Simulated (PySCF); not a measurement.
Members of one series of related molecules.

All values: PBE0/pcSseg-1 (PySCF) at GFN2-xTB geometries, gas phase, one conformer each.

(1) Rank by HOMO–LUMO gap, highest first.
A. `[SiH3]CO[SiH2]S`
B. `c1([C@@H](O[SiH2]S)[SiH3])ccco1`
C. `CC(=O)[C@H]([SiH3])O[SiH2]S`
D. `O([SiH2]S)[C@H]([SiH3])O[SiH3]`
E. `C1CC1[C@@H]([SiH3])O[SiH2]S`

(2) Rank by HOMO energy, lowest first.
A. `CC(C)[C@@H]([SiH3])O[SiH2]S`
B. `CC(=O)[C@H]([SiH3])O[SiH2]S`
C. `[SiH3][C@H](O[SiH2]S)c1ccco1`

Results:

(1) E (7.40 eV), A (7.13 eV), D (6.81 eV), B (6.26 eV), C (5.71 eV).

(2) A (-7.21 eV), B (-7.02 eV), C (-6.58 eV).

All values together:

```
                       SMILES                      change      formula  μ (D)  HOMO (eV)  LUMO (eV)  lowest IAO charge (e)  highest IAO charge (e)  lowest Hirshfeld charge (e)  highest Hirshfeld charge (e)
              [SiH3]CO[SiH2]S                      parent     CH8OSSi2   2.82      -7.22      -0.09             -0.647 (O)             +0.961 (Si)                   -0.223 (O)                   +0.376 (Si)
  CC(C)[C@@H]([SiH3])O[SiH2]S      H on C replaced by iPr   C4H14OSSi2   2.99      -7.21       0.16             -0.652 (O)             +0.945 (Si)                   -0.210 (O)                   +0.371 (Si)
    CCO[C@@H]([SiH3])O[SiH2]S    H on C replaced by OC2H5  C3H12O2SSi2   3.37      -7.10       0.24             -0.656 (O)             +0.947 (Si)                   -0.230 (O)                   +0.359 (Si)
 [SiH3][C@H](O[SiH2]S)c1ccco1  H on C replaced by 2-furyl  C5H10O2SSi2   2.53      -6.58      -0.32             -0.647 (O)             +0.954 (Si)                   -0.211 (O)                   +0.372 (Si)
[SiH3]O[C@@H]([SiH3])O[SiH2]S    H on C replaced by OSiH3   CH10O2SSi3   3.66      -7.07      -0.26             -0.646 (O)             +0.946 (Si)                   -0.223 (O)                   +0.395 (Si)
[SiH3]S[C@@H]([SiH3])O[SiH2]S    H on C replaced by SSiH3   CH10OS2Si3   1.72      -7.22      -0.37             -0.630 (O)             +0.933 (Si)                   -0.218 (O)                   +0.342 (Si)
  CC(=O)[C@H]([SiH3])O[SiH2]S    H on C replaced by COCH3  C3H10O2SSi2   5.26      -7.02      -1.31             -0.624 (O)             +0.903 (Si)                   -0.213 (O)                   +0.326 (Si)
  [SiH3][C@@H](O[SiH2]S)C1CC1      H on C replaced by cPr   C4H12OSSi2   3.17      -7.15       0.25             -0.653 (O)             +0.952 (Si)                   -0.218 (O)                   +0.368 (Si)
```

Conformers: `[SiH3:1][CH2:2][O:3][SiH2:4][SH:5]` with Si1–C2–O3–Si4 -99°, C2–O3–Si4–S5 177°, O3–Si4–S5–H -3°; `[CH3:1][CH:2]([CH3:3])[C@@H:4]([SiH3:5])[O:6][SiH2:7][SH:8]` with C1–C2–C4–Si5 71°, C2–C4–O6–Si7 59°, C4–O6–Si7–S8 174°, O6–Si7–S8–H -22°; `[CH3:1][CH2:2][O:3][C@@H:4]([SiH3:5])[O:6][SiH2:7][SH:8]` with C1–C2–O3–C4 -127°, C2–O3–C4–Si5 156°, O3–C4–O6–Si7 -23°, C4–O6–Si7–S8 -170°, O6–Si7–S8–H 8°; `[SiH3:1][C@H:2]([O:3][SiH2:4][SH:5])[c:6]1[cH:7][cH:8][cH:9][o:10]1` with Si1–C2–O3–Si4 172°, C2–O3–Si4–S5 178°, O3–Si4–S5–H 0°, Si1–C2–C6–C7 82°; `[SiH3:1][O:2][C@@H:3]([SiH3:4])[O:5][SiH2:6][SH:7]` with Si1–O2–C3–Si4 110°, O2–C3–O5–Si6 -7°, C3–O5–Si6–S7 -175°, O5–Si6–S7–H -2°; `[SiH3:1][S:2][C@@H:3]([SiH3:4])[O:5][SiH2:6][SH:7]` with Si1–S2–C3–Si4 159°, S2–C3–O5–Si6 -36°, C3–O5–Si6–S7 -168°, O5–Si6–S7–H -179°; `[CH3:1][C:2](=[O:3])[C@H:4]([SiH3:5])[O:6][SiH2:7][SH:8]` with C1–C2–C4–Si5 -75°, C2–C4–O6–Si7 13°, C4–O6–Si7–S8 68°, O6–Si7–S8–H -94°; `[SiH3:1][C@@H:2]([O:3][SiH2:4][SH:5])[CH:6]1[CH2:7][CH2:8]1` with Si1–C2–O3–Si4 180°, C2–O3–Si4–S5 177°, O3–Si4–S5–H -18°, Si1–C2–C6–C7 154°.

Q: Give the shifts from the parent, `[SiH3]CO[SiH2]S`.

A: 
```json
{"SMILES": "CC(C)[C@@H]([SiH3])O[SiH2]S", "change in μ (D)": "+0.17", "change in HOMO (eV)": "+0.01", "change in LUMO (eV)": "+0.25"}
{"SMILES": "CCO[C@@H]([SiH3])O[SiH2]S", "change in μ (D)": "+0.55", "change in HOMO (eV)": "+0.12", "change in LUMO (eV)": "+0.33"}
{"SMILES": "[SiH3][C@H](O[SiH2]S)c1ccco1", "change in μ (D)": "-0.29", "change in HOMO (eV)": "+0.64", "change in LUMO (eV)": "-0.23"}
{"SMILES": "[SiH3]O[C@@H]([SiH3])O[SiH2]S", "change in μ (D)": "+0.84", "change in HOMO (eV)": "+0.15", "change in LUMO (eV)": "-0.17"}
{"SMILES": "[SiH3]S[C@@H]([SiH3])O[SiH2]S", "change in μ (D)": "-1.10", "change in HOMO (eV)": "0.00", "change in LUMO (eV)": "-0.28"}
{"SMILES": "CC(=O)[C@H]([SiH3])O[SiH2]S", "change in μ (D)": "+2.44", "change in HOMO (eV)": "+0.20", "change in LUMO (eV)": "-1.22"}
{"SMILES": "[SiH3][C@@H](O[SiH2]S)C1CC1", "change in μ (D)": "+0.35", "change in HOMO (eV)": "+0.07", "change in LUMO (eV)": "+0.34"}
```

Time and hardware: 8 timed runs behind this (PBE0/pcSseg-1 NMR shielding; inputs of 13 to 22 atoms) took 29 s to 2.2 min of wall time each (median 86 s), on one thread of Arm Neoverse N1. The hosts were shared, so the times are rough.
